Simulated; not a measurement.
Energy profile

The step: CH₆AlOSi ([CH3][Al][O][SiH3]) + H₂O → CH₄AlO ([CH3][Al][OH]) + SiH₄O ([OH][SiH3]) (still joined by a long Al–O bond); bonds formed: O2–H5; dative contacts that become bonds: Al1–O6; bonds broken: H5–O6; bonds weakened to dative contacts: Al1–O2 (atoms numbered as in the saddle structure below).

| atom | x (Å) | y (Å) | z (Å) |
| --- | --- | --- | --- |
| Al1 | -1.3574 | -0.0983 | 0.4960 |
| O2 | 0.0303 | 1.0379 | -0.1828 |
| Si3 | 1.2032 | 1.2166 | -1.3325 |
| C4 | -0.8477 | -1.9687 | 0.1787 |
| H5 | 0.0678 | 1.1521 | 0.9663 |
| O6 | -0.5177 | 0.6385 | 1.9875 |
| H7 | 1.4853 | 2.6611 | -1.5262 |
| H8 | 2.4491 | 0.5264 | -0.9112 |
| H9 | 0.6979 | 0.6238 | -2.5948 |
| H10 | -1.5324 | -2.6664 | 0.6673 |
| H11 | 0.1598 | -2.1522 | 0.5665 |
| H12 | -0.8511 | -2.2023 | -0.8905 |
| H13 | -0.9874 | 1.2315 | 2.5758 |

Electronic energies by CCSD(T) at an estimated basis limit (MP2 extrapolated from triple and quadruple zeta, plus CCSD(T) − MP2 in triple zeta), on PBE0-D4/def2-TZVP structures; CH$_{8}$AlO$_{2}$Si, doublet; no counterpoise correction; spin–orbit coupling, which lowers free halogen atoms and radicals such as OH and SH, is left out. Basis: def2-TZVPP and def2-QZVPP; cores frozen in the correlated methods; orbitals are unrestricted. Extrapolation: Hartree–Fock as exp(−7.88 √X), correlation as X^−2.97.

Task: Give the profile in kJ/mol, counted from the separated reactants. (An estimate is asked for; the value comes from the calculation.)

Result: By the calculation:
| point | kJ/mol |
| --- | --- |
| separated: CH$_{6}$AlOSi (linked as [CH3][Al][O][SiH3]; Al1, O2, Si3, C4, H7, H8, H9, H10, H11, H12; doublet) + H$_{2}$O (H5, O6, H13; singlet) | 0.0 |
| start structure | -66.3 |
| saddle | -15.0 |
| end structure | -39.1 |
| separated: CH$_{4}$AlO (linked as [CH3][Al][OH]; Al1, C4, O6, H10, H11, H12, H13; doublet) + SiH$_{4}$O (linked as [OH][SiH3]; O2, Si3, H5, H7, H8, H9; singlet) | 26.3 |
The saddle lies below the separated reactants: the barrier is submerged.

T1 diagnostic: at most 0.015. ⟨S²⟩ of the unrestricted Hartree–Fock references: 0.75 to 0.76 (a pure state has 0.75).

For scale, one of the runs: CCSD(T)/def2-TZVPP, 289 basis functions, launched by `dft run in.yaml --threads 4 --pin off --events-out ev --progress --plain --max-ram 46080MiB --backend cuda --devices 0, --max-vram 37GiB`. Hardware: 4 CPU threads of an AMD EPYC 7R13 and a share of one NVIDIA H100, shared host. Wall time 13 s; peak host memory 0.88 GiB.
